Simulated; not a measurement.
`O=C=[N][Ga]([N]=C=O)[N]=C=O` at its PBE0-D4/def2-TZVP geometry, where that method's forces vanish. Charge 0, multiplicity 1.

| atom | x (Å) | y (Å) | z (Å) |
| --- | --- | --- | --- |
| O1 | 1.625 | 3.061 | -1.928 |
| C2 | 1.193 | 2.033 | -1.604 |
| N3 | 0.761 | 0.940 | -1.342 |
| Ga4 | 0.000 | 0.000 | 0.000 |
| N5 | -0.449 | -1.732 | -0.252 |
| C6 | -0.428 | -2.603 | -1.082 |
| O7 | -0.441 | -3.491 | -1.831 |
| N8 | -0.313 | 0.791 | 1.593 |
| C9 | -0.765 | 0.571 | 2.687 |
| O10 | -1.184 | 0.431 | 3.761 |

Problem. For each bond, give half the difference of the two atoms' forces along it (eV/Å; positive pushes the atoms apart) under PBE-D4, r2SCAN-D4, B3LYP-D4, ωB97M-V in def2-TZVPP. (Estimate.)

Solution. Computed: 
| bond | length (Å) | PBE-D4 | r2SCAN-D4 | B3LYP-D4 | ωB97M-V |
| --- | --- | --- | --- | --- | --- |
| O1–C2 | 1.162 | 0.92 | 0.33 | 0.26 | 0.05 |
| C2–N3 | 1.204 | 0.28 | 0.14 | -0.10 | 0.01 |
| N3–Ga4 | 1.806 | -0.29 | -0.15 | 0.04 | 0.00 |
| Ga4–N5 | 1.806 | -0.29 | -0.15 | 0.04 | 0.01 |
| Ga4–N8 | 1.806 | -0.29 | -0.15 | 0.04 | 0.01 |
| N5–C6 | 1.204 | 0.28 | 0.14 | -0.10 | 0.01 |
| C6–O7 | 1.162 | 0.92 | 0.33 | 0.26 | 0.05 |
| N8–C9 | 1.204 | 0.28 | 0.14 | -0.10 | 0.01 |
| C9–O10 | 1.162 | 0.92 | 0.33 | 0.26 | 0.05 |

B3LYP here is the variant with VWN-RPA as its local correlation; programs differ in this.

Wall times of runs on this molecule (10 atoms): PBE0-D4/def2-TZVPP single point, 7.5 s; B97M-V/def2-TZVPP single point, 7.5 s; wB97M-V/def2-TZVPP single point, 11 s; r2SCAN-D4/def2-TZVPP single point, 12 s; PBE0-D4/def2-TZVP relaxation, 58 s; PBE0-D4/def2-TZVP vibrational analysis, 3.5 min. They ran on one NVIDIA H100 GPU, with 2 threads of AMD EPYC 7R13. The hosts and some GPUs were shared, and the program was a development build.
